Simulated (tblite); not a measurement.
Species: C2H7PSi.
Atom-mapped SMILES: `[SiH3:1][C@@H:2]1[CH2:3][PH:4]1` (hydrogens: H5, H6, H7 on Si1; H8 on C2; H9, H10 on C3; H11 on P4)

Method: GFN2-xTB as coded in tblite; computed harmonic values from a numerical Hessian at the method's own geometry, unscaled. Errors from tens to a few hundred cm⁻¹ against measured bands are possible. Modes of hydrogen on phosphorus and silicon can be 10 to 20 % off.

Harmonic wavenumbers (cm⁻¹): 82.8, 181.7, 247.3, 506.9, 542.9, 593.3, 684.3, 707.4, 764.1, 774.7, 780.1, 789.8, 826.9, 915.5, 978.9, 1007.5, 1042.7, 1146.0, 1246.4, 1423.7, 2220.2, 2249.4, 2253.5, 2277.4, 2984.3, 3036.7, 3052.4.

A = 9866, B = 2584, C = 2296 MHz; mass 90.005 u (most abundant isotopes); point group C1, symmetry number 1.

Problem. What is the zero-point energy?

Solution. Half the sum of the wavenumbers: 16658 cm⁻¹ = 199.28 kJ/mol.

Problem. Give the ideal-gas entropy at 273.15 K and 1 bar in the rigid-rotor, harmonic-oscillator model (classical rotation).

Solution. Translation 163.16, rotation 108.15, vibration 43.63: S = 314.9 J/(mol K).

Problem. And Cp and H(273.15 K) − H(0)?

Solution. Cp = 93.74 J/(mol K), of which vibrations give 60.48 (their classical limit is 27 R = 224.5); H(273.15 K) − H(0) = 16.06 kJ/mol without the zero-point energy, 6.97 from vibrations.

Problem. How do the functions run with temperature in this model?

Solution. 
```tsv
T (K)	S (J/(mol K))	Cp (J/(mol K))	H − H(0) (kJ/mol)	G − H(0) (kJ/mol)	ln q(vib)
150	270.6	59.1	6.73	-33.86	0.91
250	306.9	86.9	13.97	-62.77	1.92
298.15	323.5	101.0	18.49	-77.95	2.46
400	356.9	127.0	30.15	-112.61	3.70
600	415.7	162.7	59.40	-190.03	6.31
900	488.4	195.1	113.49	-326.05	10.17
```

q(vib) and H(0) count from the zero-point level.

Problem. What must be added to the electronic energy to get the Gibbs energy at 273.15 K and 1 bar?

Solution. ZPE + [H(273.15 K) − H(0)] − T·S = 199.28 + 16.06 − 86.02 = 129.32 kJ/mol.

Hindered rotation and anharmonicity are outside this model. The structure is chiral; the term R ln 2 for an equal mix with its mirror image is left out.
